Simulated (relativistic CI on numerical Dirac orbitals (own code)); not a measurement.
# Sensitivity of the levels of Ds⁷²⁺ to α and to the nuclear radius

Calculated at this level of theory: Dirac-Coulomb-Breit CI, separate exchange-only KLI orbitals for each configuration, derivatives by finite differences, unscaled Slater integrals, QED left out (own radial code, finite nucleus).

Configuration list (outside the closed core [Ar] 3d10): 4s2 4p6 4d2, 4s2 4p6 4d 4f, 4s2 4p6 4f2, 4s2 4p5 4d3, 4s2 4p4 4d4, 4s 4p6 4d2 4f, 4p6 4d4, 4s2 4p6 4f 5s. Levels of other configurations are missing.

With x = (α/α₀)² − 1 an excitation energy changes as ω = ω₀ + qx; K = 2q/ω₀ is the relative enhancement. Terms are leading LS components, so labels can repeat. The field-shift factor is F = δν/δ⟨r²⟩ for the transition from the lowest level.

Lowest level 4s2 4p6 4d2 3F_2.

```csv
Level,ω₀ (cm⁻¹),q (cm⁻¹),K,F (GHz/fm²)
4s2 4p6 4d2 3P_0,125495,13730,0.219,0.904
4s2 4p6 4d2 3F_3,1174707,1.255e+06,2.14,300
4s2 4p6 4d2 3P_2,1229331,1.257e+06,2.05,302
4s2 4p6 4d2 3P_1,1253129,1.262e+06,2.01,304
4s2 4p6 4d2 1G_4,1256870,1.255e+06,2,306
4s2 4p6 4d2 3F_4,2393957,2.511e+06,2.1,603
4s2 4p6 4d2 1D_2,2437522,2.516e+06,2.06,607
4s2 4p5 4d3 3D°_2,2463511,235900,0.191,361
4s2 4p5 4d3 3P°_1,2509823,251100,0.2,373
4s2 4p5 4d3 3P°_0,2514680,235400,0.187,375
4s2 4p5 4d3 3F°_3,2531072,233500,0.185,358
4s2 4p6 4d2 1S_0,2553491,2.52e+06,1.97,609
4s2 4p5 4d3 5F°_3,3567830,1.482e+06,0.831,660
```

At this charge energies of transitions that change n are usually good to better than 1 %, and those within a shell (Δn = 0) to a few per cent.
